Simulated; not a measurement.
Consider the formal exchange of groups at the Al–C bond: `[CH3][AlH][CH]1CC1` + `[CH3][GeH2][C]#N` → `[CH3][AlH][GeH2][CH3]` + `N#CC1CC1`.

Calculated with an electronic-structure code (gas phase, PBE0-D4/def2-TZVP geometries, no zero-point term in ΔE). CBS: MP2 limit from def2 TZ/QZ plus the TZ coupled-cluster correction, frozen cores. This one scheme is used for every species. Functionals use def2-TZVPP. B3LYP here is the variant with VWN-RPA as its local correlation; programs differ in this. For Ge outer-core shells are correlated without core-valence functions, which leaves a few kJ/mol of doubt a bond. Scalar relativity is left out up to krypton. Each species was taken in one conformer, which may not be the lowest.

`[CH3][AlH][CH]1CC1`:

Z-matrix (Å, degrees):
```
C
Al 1 1.955
H 1 1.095 2 110.8
H 1 1.093 2 113.5 3 -121.3
H 1 1.095 2 110.8 3 117.4
C 2 1.932 1 119.2 3 121.3
H 2 1.593 1 120.0 3 -58.6
C 6 1.521 2 119.6 1 33.9
C 6 1.522 2 119.5 1 -34.1
H 6 1.087 2 118.8 1 180.0
H 8 1.084 6 117.3 2 143.1
H 8 1.085 6 118.7 2 -0.1
H 9 1.085 6 118.6 2 0.3
H 9 1.084 6 117.3 2 -143.0
```

`[CH3][GeH2][C]#N`:

```xyz
9

C    -0.107    1.130    0.660
Ge   -0.523   -0.560   -0.199
C     1.117   -1.250   -0.952
N     2.108   -1.639   -1.391
H     0.633    0.977    1.445
H    -1.011    1.552    1.101
H     0.292    1.832   -0.072
H    -1.495   -0.413   -1.375
H    -1.015   -1.628    0.784
```

`[CH3][AlH][GeH2][CH3]`:

Cartesian coordinates in Å:
```
C 2.208 -0.805 -0.377
Al 0.602 -1.441 0.538
Ge -1.455 -0.048 0.540
C -1.273 1.669 -0.405
H 3.044 -1.507 -0.322
H 1.998 -0.609 -1.434
H 2.539 0.149 0.048
H 0.596 -2.848 1.285
H -1.914 0.256 1.988
H -2.639 -0.816 -0.099
H -1.009 1.500 -1.450
H -0.489 2.273 0.054
H -2.210 2.226 -0.367
```

`N#CC1CC1`:

```xyz
10

N    -2.710   -0.459   -0.513
C    -1.559   -0.463   -0.491
C    -0.129   -0.460   -0.455
C     0.594    0.840   -0.203
C     0.570   -0.203    0.857
H     0.333   -1.164   -1.137
H     1.509    0.998   -0.758
H    -0.018    1.722   -0.066
H    -0.058   -0.037    1.722
H     1.469   -0.775    1.044
```

Q: Is it downhill or uphill in electronic energy at CCSD(T)/CBS, and by how much? (An estimate is asked.)

A: Computed: Uphill: ΔE = +14.7 kJ/mol.

Q: What do these levels give: PBE-D4, PBE0-D4, ωB97X-V, ωB97M-V, PBE0, B3LYP, HF/def2-TZVPP, MP2/def2-TZVPP, SCS-MP2/def2-TZVPP, SCS-MP2/def2-QZVPP, MP2/CBS(def2), CCSD/CBS(def2)? (Estimate.)

A: Computed: PBE-D4 -5.9, PBE0-D4 -2.8, ωB97X-V 11.4, ωB97M-V 15.3, PBE0 -4.0, B3LYP 3.0, HF/def2-TZVPP 13.7, MP2/def2-TZVPP 22.8, SCS-MP2/def2-TZVPP 23.0, SCS-MP2/def2-QZVPP 22.4, MP2/CBS(def2) 20.3, CCSD/CBS(def2) 13.9 kJ/mol.

Largest T1 diagnostic among the species: 0.012.

From PBE to PBE0 (25 % exact exchange), in def2-TZVPP and without D4, ΔE moves by +3.4 kJ/mol. In def2-TZVPP, CCSD(T) changes the Hartree–Fock value by +3.4 kJ/mol (the triples alone add +0.8 kJ/mol) and MP2 changes it by +9.0 kJ/mol.

Wall times of runs on species here (9 to 14 atoms): PBE-D4/def2-TZVPP single point (4 runs), 1.4 to 3.8 s each; B97M-V/def2-TZVPP single point (2 runs), 5.5 to 8 s each; wB97M-V/def2-TZVPP single point (4 runs), 6.5 to 18 s each; PBE0-D4/def2-TZVP relaxation (4 runs), 11 to 80 s each; MP2/def2-QZVPP single point (3 runs), 33 to 48 s each; CCSD(T)/def2-TZVPP single point (4 runs), 63 s to 4.2 min each. They ran on 2 to 4 threads of Arm Neoverse V1 or Arm Neoverse V2 (where recorded). Some hosts were shared with other jobs. The program was a development build.
